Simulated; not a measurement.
Problem. Species: At42+. Configuration: [Kr] 4d7 (the NIST ground configuration). Method: scalar-relativistic Kohn-Sham, LDA (Slater exchange, Perdew-Wang correlation), spin-polarised, spherical densities, finite nucleus; open shells are filled with parallel spins first (spin-orbit coupling, left out, can overturn this in heavy ions); Fermi nuclear charge, rms radius 5.5391 fm; computed with a radial shooting solver on a logarithmic mesh with Libxc functionals. Some entries of the table are withheld. Estimate them.

| orbital | occ. | eigenvalue (hartree) | r(max) (bohr) |
|---|---|---|---|
| 1s up | 1 | -3589.755 | 0.009311 |
| 1s down | 1 | -3589.748 | 0.009311 |
| 2s up | 1 | -708.2359 | 0.05437 |
| 2s down | 1 | -708.0978 | 0.05437 |
| 2p up | 3 | -613.2786 | 0.04557 |
| 2p down | 3 | -613.1593 | 0.04556 |
| 3s up | 1 | -224.4347 | 0.1529 |
| 3s down | 1 | -224.3418 | 0.1529 |
| 3p up | 3 | -197.3841 | 0.1536 |
| 3p down | 3 | -197.2851 | 0.1536 |
| 3d up | 5 | (1) | 0.1250 |
| 3d down | 5 | (2) | 0.1250 |
| 4s up | 1 | -98.20278 | 0.3296 |
| 4s down | 1 | -97.90420 | 0.3295 |
| 4p up | 3 | -88.43659 | (3) |
| 4p down | 3 | -88.14385 | (4) |
| 4d up | 5 | -78.24762 | 0.3391 |
| 4d down | 2 | -77.95347 | 0.3391 |

Solution. 
(1) 3d up eigenvalue (hartree): -171.4116
(2) 3d down eigenvalue (hartree): -171.2857
(3) 4p up r(max) (bohr): 0.3438
(4) 4p down r(max) (bohr): 0.3437

The calculation behind this needed 5.4 s of wall time on one thread (processor not recorded).
